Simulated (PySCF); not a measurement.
CH3AlF2 (SMILES [CH3][Al]([F])[F]), singlet, geometry from GFN2-xTB (such geometries of metal compounds can be far from the true shape); PySCF with LC-WPBE/6-31G, TDA.

Starting point, a job that works:

The PySCF input:
```python
from pyscf import gto, scf, dft, tdscf

mol = gto.Mole()
mol.atom = '''
    Al    0.052177    0.039718    0.002627
    C    -1.514313   -1.156925   -0.072149
    H    -1.317989   -2.025762   -0.700461
    H    -2.379848   -0.631623   -0.473649
    H    -1.769060   -1.535774    0.917591
    F     0.019540    1.605388   -0.516891
    F     1.522069   -0.425569    0.589698
'''
mol.basis = '6-31g'
mol.charge = 0
mol.spin = 0
mol.verbose = 4
mol.build()

mf = dft.RKS(mol)
mf.xc = 'lc_wpbe'
mf.kernel()
td = mf.TDA()
td.nstates = 5
td.kernel()
td.analyze()
```

It converges to -481.86624 Eh.

Edit:
```diff
 mf.kernel()
-td = mf.TDA()
+td = mf.TDDFT_TDA()
 td.nstates = 5
```

Task: What does the program do after this edit?

Result: The class name is misspelt. The run stops with an error: `AttributeError: 'RKS' object has no attribute 'TDDFT_TDA'`.

Edit:
```diff
 td.nstates = 5
+td.max_cycle = 1
 td.kernel()
```

Task: What does the program do after this edit?

Result: td.max_cycle is too small. The run doesn't converge: `TD-SCF states [0, 1, 2, 3, 4] not converged.`.

Edit:
```diff
 td.nstates = 5
+td.analyze()
 td.kernel()
-td.analyze()
```

Task: What happens when this is run?

Result: td.analyze() was called ahead of td.kernel(). The run stops with an error: `TypeError: unsupported operand type(s) for *: 'NoneType' and 'float'`.
